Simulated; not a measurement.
Results of a calculation; reference values are marked as such.
Species: the palladium ion Pd+. Configuration: [Kr] 4d9. Level of theory: Dirac Kohn-Sham, RPBE, spin-unpolarised, spherical densities, point nucleus; open shells fill j = l - 1/2 first (a radial shooting solver on a logarithmic mesh with Libxc functionals).

Normalised radial functions P(r) = r R(r) (large component), r in bohr:

r,3d3/2,4p1/2,5p1/2
0.005599,0.0006,0.0195,0.0044
0.007527,0.0013,0.0310,0.0071
0.01012,0.0028,0.0491,0.0112
0.01361,0.0061,0.0771,0.0176
0.01829,0.0134,0.1188,0.0271
0.02459,0.0290,0.1771,0.0403
0.03307,0.0609,0.2513,0.0572
0.04446,0.1236,0.3311,0.0753
0.05977,0.2394,0.3892,0.0885
0.08036,0.4357,0.3777,0.0856
0.108,0.7314,0.2400,0.0538
0.1453,1.1085,-0.0448,-0.0115
0.1953,1.4799,-0.3962,-0.0912
0.2626,1.6912,-0.6053,-0.1363
0.353,1.5975,-0.4400,-0.0926
0.4746,1.1967,0.1275,0.0427
0.6433,0.6616,0.8081,0.1892
0.8648,0.2609,1.1281,0.2136
1.163,0.0659,0.9542,0.0661
1.563,0.0095,0.5419,-0.1855
2.102,0.0007,0.2075,-0.4218
2.826,0.0000,0.0505,-0.5497
3.799,0.0000,0.0070,-0.5332
5.108,0.0000,0.0005,-0.3713
6.867,0.0000,0.0000,-0.1738
9.233,0.0000,0.0000,-0.0517
12.41,0.0000,0.0000,-0.0087

3d3/2: eigenvalue -339.75 eV, 0 radial nodes, <r> = 0.356 bohr, 90 % of the charge inside 0.564 bohr. 4p1/2: eigenvalue -65.384 eV, 2 radial nodes at r = 0.140, 0.449 bohr, <r> = 1.02 bohr, 90 % of the charge inside 1.51 bohr. 5p1/2 (empty): eigenvalue -6.435 eV, 3 radial nodes at r = 0.139, 0.438, 1.26 bohr, <r> = 3.76 bohr, 90 % of the charge inside 5.62 bohr.

Cost: the run behind this took 0.19 s (wall time) on one thread (processor not recorded).
